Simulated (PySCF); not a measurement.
C2H6BF3O, charge -1, doublet, at the geometry of the source list (a state made from the parent by changing its charge; the spin is typed, not shown lowest) (in this run its highest filled SCF level lies above zero, so its values depend strongly on the basis, on diffuse functions most of all). Base run: B3LYP/3-21G in PySCF.

Here is a job for PySCF.
```python
from pyscf import gto, scf, dft

mol = gto.M(
    atom='''
B    -0.84490000   -0.56930000    1.19510000
F    -0.12640000    0.22900000    2.01150000
F    -0.59430000   -1.87640000    1.32960000
F    -2.13210000   -0.22540000    1.07980000
C     1.11390000   -0.68050000   -0.54940000
O    -0.21590000   -0.20410000   -0.36920000
C    -0.34680000    1.18180000   -0.66980000
H     1.80810000   -0.16810000    0.12210000
H     1.10740000   -1.74470000   -0.32300000
H     1.40880000   -0.52090000   -1.58830000
H    -0.10490000    1.34040000   -1.72240000
H     0.31000000    1.78400000   -0.03640000
H    -1.38290000    1.45430000   -0.47960000
''',
    basis='3-21g',
    charge=-1,
    spin=1,
    verbose=4,
)

mf = dft.UKS(mol)
mf.xc = 'b3lyp'
mf.kernel()
mf.analyze()
```

Each row names what was changed in the base input (with any setting that the change needs).

```
change                                 E (Eh)  HOMO (eV)  <S^2>  core-seconds (rough)
---------------------------------  ----------  ---------  -----  --------------------
base                               -476.86737       6.52  0.751                    10
functional = camb3lyp              -476.69973       5.44  0.752                    20
functional = b3lyp5                -476.64700       6.61  0.751                    10
functional = b97-1                 -476.72265       6.62  0.752                     9
functional = tpss                  -476.90573       7.08  0.751                    20
functional = lc_wpbe               -476.56728       4.35  0.753                    20
functional = hse06                 -476.42031       6.71  0.752                    20
functional = bhandhlyp             -476.65813       5.91  0.753                    10
functional = x3lyp                 -476.69729       6.52  0.751                    10
functional = lda,vwn               -473.44306       6.81  0.750                     4
functional = tpssh                 -476.86375       6.81  0.752                    20
functional = pbe; dispersion = d4  -476.34951       6.97  0.751                     9
functional = mn15                  -475.91257       5.97  0.751                    20
```

Total energies compare only within one method and basis.

Open shells are given as the SCF converged; they aren't shown to be the lowest states, and a large step between rows can be another state.
